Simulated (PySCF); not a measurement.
Ionisation energy of Hs⁹⁶⁺ by level of theory

Hs⁹⁶⁺ [Ne] 3s2 → Hs⁹⁷⁺ [Ne] 3s1 [3s1/2^1, M_J = 1/2], as a difference of total energies. Calculation: PySCF 2.14, in an even-tempered Gaussian basis (17 s from 47 bohr⁻², ratio 2.4; 15 p from 62 bohr⁻², ratio 2.4; 4 d from 200 bohr⁻², ratio 2.6; 4 f from 290 bohr⁻², ratio 2.6); the two-component X2C-1e Hamiltonian. Correlated levels: 1s2 frozen; the 44 highest virtual spinors dropped. "Screened" scales the spin-orbit matrix elements by Boettger's factors to mimic the two-electron term; Breit and QED terms are absent.

```
                    method  ionisation energy (eV)
           GHF (spin-free)                 18243.2
          GMP2 (spin-free)                 18246.0
 GHF (screened spin-orbit)                 18234.8
GMP2 (screened spin-orbit)                 18239.1
```

**Question.** How much does correlation contribute at GMP2 (screened spin-orbit)?

**Answer.** 18239.1 − (18234.8) = 4.3 eV, measured against GHF (screened spin-orbit).

Breit and QED terms and the two-electron picture change are absent.

For comparison: 18200 ± 400 eV (theoretical estimate listed by NIST; NIST Atomic Spectra Database, ionization energies).
